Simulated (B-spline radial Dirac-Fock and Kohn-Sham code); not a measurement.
Ionisation of each subshell: Md

System: the free mendelevium atom, configuration [Rn] 5f12 7s2 7p1 (not the ground configuration); nuclear rms radius 5.8921 fm (A = 258).

Level of theory: multi-electron Dirac-Fock with separately optimised hole states, Breit and Lamb-shift corrections added in first order; an atomic code on a B-spline grid. The model has no electron correlation. Energies are counted from the vacuum level. Subshells whose hole state is unreliable or did not converge are left out.

All terms are in eV, carry their sign (relaxation lowers the binding energy) and add up to the binding energy; ⟨r⟩ is the mean radius of the orbital in the initial state.

| subshell | −ε (Koopmans) | relaxation | Gaunt | retardation | QED | binding energy | ⟨r⟩ (bohr) |
| --- | --- | --- | --- | --- | --- | --- | --- |
| K | 146680.5 | -117.55 | -741.20 | 72.27 | -358.93 | 145535.0 | 0.012 |
| L1 | 28633.2 | -71.56 | -95.17 | 7.71 | -63.31 | 28410.9 | 0.049 |
| L2 | 27683.1 | -78.19 | -158.87 | 13.73 | -8.19 | 27451.6 | 0.039 |
| L3 | 21519.0 | -69.91 | -94.93 | 23.92 | -8.95 | 21369.2 | 0.050 |
| M1 | 7536.0 | -42.61 | -19.74 | 1.69 | -14.80 | 7460.6 | 0.127 |
| M2 | 7100.1 | -44.51 | -32.46 | 2.22 | -2.37 | 7023.0 | 0.119 |
| M3 | 5632.8 | -39.92 | -18.84 | 5.01 | -2.51 | 5576.6 | 0.139 |
| M4 | 4961.6 | -44.04 | -14.36 | 1.47 | 0.94 | 4905.6 | 0.120 |
| M5 | 4683.7 | -42.62 | -10.17 | 1.60 | 0.29 | 4632.8 | 0.126 |
| N1 | 2074.8 | -22.32 | -4.82 | 0.42 | -4.06 | 2044.0 | 0.274 |
| N2 | 1870.9 | -22.63 | -8.00 | 0.51 | -0.55 | 1840.3 | 0.271 |
| N3 | 1466.3 | -20.18 | -4.16 | 1.25 | -0.62 | 1442.6 | 0.309 |
| N4 | 1146.6 | -20.69 | -2.56 | 0.22 | 0.29 | 1123.8 | 0.303 |
| N5 | 1074.7 | -20.01 | -1.52 | 0.26 | 0.12 | 1053.6 | 0.314 |
| O1 | 502.2 | -10.81 | -1.15 | 0.09 | -1.07 | 489.2 | 0.561 |
| O2 | 415.5 | -10.49 | -1.87 | 0.10 | -0.11 | 403.1 | 0.577 |
| O3 | 310.8 | -8.95 | -0.85 | 0.30 | -0.13 | 301.2 | 0.656 |
| O4 | 182.0 | -8.05 | -0.35 | 0.02 | 0.09 | 173.7 | 0.717 |
| O5 | 166.1 | -7.59 | -0.13 | 0.03 | 0.06 | 158.4 | 0.745 |
| O6,7 | 21.66 | -5.06 | 0.17 | -0.03 | 0.06 | 16.80 | 1.042 |
| P1 | 81.61 | -3.26 | -0.20 | 0.01 | -0.21 | 77.95 | 1.235 |
| P2 | 52.68 | -3.00 | -0.29 | 0.01 | 0.00 | 49.41 | 1.357 |
| P3 | 34.45 | -2.22 | -0.09 | 0.04 | 0.00 | 32.18 | 1.624 |
| Q1 | 8.18 | -0.41 | -0.01 | 0.00 | -0.02 | 7.74 | 3.585 |
| Q2,3 | 3.83 | -0.10 | -0.01 | 0.00 | 0.00 | 3.73 | 5.636 |

For the deepest level, K (1s), the Breit terms make up -0.460 % of the binding energy, QED -0.247 % and orbital relaxation -0.081 %.

Values without a named source are computed, but for edge energies of neutral atoms, which are taken from tables.
